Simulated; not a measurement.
U III, 90 electrons, occupied as [Rn] 5f3 7s1 (not the ground configuration). Calculated with a radial shooting solver on a logarithmic mesh with Libxc functionals: Dirac Kohn-Sham, LDA (Slater exchange, Perdew-Wang correlation), spin-unpolarised, spherical densities, finite nucleus; open shells are shared between the two j in proportion to 2j + 1; Fermi nuclear charge, rms radius 5.8571 fm.

Radial electron density D(r) = 4 pi r^2 rho(r):

r (bohr),D(r) (e/bohr)
0.0005477,10.03
0.0006427,12.56
0.0007482,15.49
0.0008781,19.24
0.001022,23.53
0.0012,28.93
0.001408,35.35
0.001639,42.49
0.001923,51.16
0.002257,61.03
0.002627,71.45
0.003083,83.33
0.003589,95.15
0.004212,107.6
0.004943,119.5
0.005754,129.3
0.006753,137.2
0.007925,141.8
0.009226,142.5
0.01083,139.8
0.0126,134.7
0.01479,128.9
0.01736,125.3
0.02021,126.6
0.02371,134.7
0.0276,147.9
0.03239,163.9
0.03801,175.6
0.04426,177.5
0.05193,168.4
0.06095,153.7
0.07095,144.3
0.08326,147.4
0.09693,160.9
0.1137,172.4
0.1335,165.6
0.1554,141.4
0.1824,114.7
0.214,106.5
0.2491,116.2
0.2924,124.4
0.3403,113.3
0.3994,84.79
0.4687,57.57
0.5456,44.10
0.6403,39.45
0.7454,35.44
0.8748,28.09
1.027,20.25
1.195,14.94
1.402,11.45
1.646,8.636
1.916,6.007
2.248,3.597
2.618,2.011
3.072,1.065
3.605,0.5756
4.196,0.3076
4.924,0.1344
5.779,0.04450
6.728,0.01123
7.895,0.001766
9.191,0.0001975

D(r) has 4 maxima, at r = 0.00886, 0.0422, 0.117, 0.292 bohr, and minima at 0.0181, 0.0744, 0.209 bohr, inside which lie 2.07, 10.93, 30.19 electrons.

The run behind this took 0.16 s of wall time on one thread (processor not recorded).
